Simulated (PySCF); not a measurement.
## `O=c1cc1[SiH3]`, C3H4OSi

Geometry:
```json
{"atom": "O1", "x (Å)": "2.338", "y (Å)": "-1.491", "z (Å)": "0.444"}
{"atom": "C2", "x (Å)": "1.636", "y (Å)": "-0.565", "z (Å)": "0.174"}
{"atom": "C3", "x (Å)": "1.423", "y (Å)": "0.780", "z (Å)": "-0.209"}
{"atom": "C4", "x (Å)": "0.322", "y (Å)": "0.012", "z (Å)": "-0.003"}
{"atom": "Si5", "x (Å)": "-1.545", "y (Å)": "-0.096", "z (Å)": "0.008"}
{"atom": "H6", "x (Å)": "1.769", "y (Å)": "1.752", "z (Å)": "-0.480"}
{"atom": "H7", "x (Å)": "-1.923", "y (Å)": "-0.463", "z (Å)": "1.371"}
{"atom": "H8", "x (Å)": "-2.109", "y (Å)": "1.202", "z (Å)": "-0.366"}
{"atom": "H9", "x (Å)": "-1.899", "y (Å)": "-1.126", "z (Å)": "-0.966"}
```

Level of theory: quadratic response LC-wPBE/def2-SVPD first hyperpolarisability, Taylor convention, gas phase (PySCF 2.14.0). Geometry: GFN2-xTB.

Q: Give the tensor of the static β(0;0,0) in the axes of these coordinates.

A: In au, Taylor convention; rows are the first index (the induced dipole):
```tsv
	xx	yy	zz	xy	xz	yz
x	+221.0	-9.6	+22.0	-31.8	+10.8	+9.3
y	-31.8	-60.4	-6.3	-9.6	+9.3	+15.8
z	+10.8	+15.8	+3.7	+9.3	+22.0	-6.3
```
Norm of βᵢ = ⅓ Σⱼ (βᵢⱼⱼ + βⱼᵢⱼ + βⱼⱼᵢ): 255.1 au, hyper-Rayleigh value 102.8 au.

Timing: the PySCF run behind this (9 atoms in its input) took 16 s (wall time) on one thread of Arm Neoverse V1, with a peak memory of 0.52 GiB. The host was shared with other jobs, which can slow a run.
